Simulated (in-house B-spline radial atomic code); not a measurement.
Rn⁷⁺. Computed with a B-spline radial atomic code. Model: all-electron spherical atom, spin shells full or empty, radial basis limit, no spin-orbit coupling, Breit or QED, empty-state partial waves extrapolated as (l+1/2)^-4, RPA, G0W0 and static COHSEX of the highest shell as one setting changes (uncorrelated shells keep exact exchange).

Without the two-electron picture change, core correlation of heavy ions comes too large.

Given: element Rn; charge 7; filled core Xe; hamiltonian one-electron scalar X2C; mean-field start PBE0; highest l of empty states 9; nuclear rms radius 5.6915 fm; highest mean-field shell 6s up.

Shell: 4f 7 7, 5d 5 5, 6s 1 0 (electrons up and down).

```
natural log step of frequency grid  RPA correlation energy (hartree)  G0W0 level (eV)  G0W0 minus most complete (meV)  RPA minus most complete (millihartree)  linearised minus solved G0W0 (meV)
                              0.25                           -7.1552           -105.1                               0                                       0                                 3.9
                               0.4                                 ?                ?                               ?                                       ?                                   ?
                               0.6                           -7.1552           -105.1                               0                                       0                                 3.9
                               0.9                           -7.1552           -105.1                               0                                       0                                 3.9
                               1.3                           -7.1543           -105.1                             1.4                                     0.9                                 4.3
                               1.8                                 ?                ?                               ?                                       ?                                   ?
                               2.5                           -7.1644          -105.08                            18.2                                    -9.1                                 3.6
                               3.5                           -7.1349          -105.11                           -14.4                                    20.3                                 9.8
```

Question: What follows for natural log step of frequency grid = 0.4?

Answer: RPA correlation energy -7.1552 hartree; G0W0 level -105.1 eV; G0W0 minus most complete 0 meV; RPA minus most complete 0 millihartree; linearised minus solved G0W0 3.9 meV.

Question: What follows for natural log step of frequency grid = 1.8?

Answer: RPA correlation energy -7.1524 hartree; G0W0 level -105.1 eV; G0W0 minus most complete 2.2 meV; RPA minus most complete 2.8 millihartree; linearised minus solved G0W0 3.7 meV.

Run times: 8 timed runs behind this took 1.7 to 7.6 s of wall time each (median 2.6 s), on one thread of Intel Xeon 6975P-C (Granite Rapids). The hosts were shared, so the times are rough.
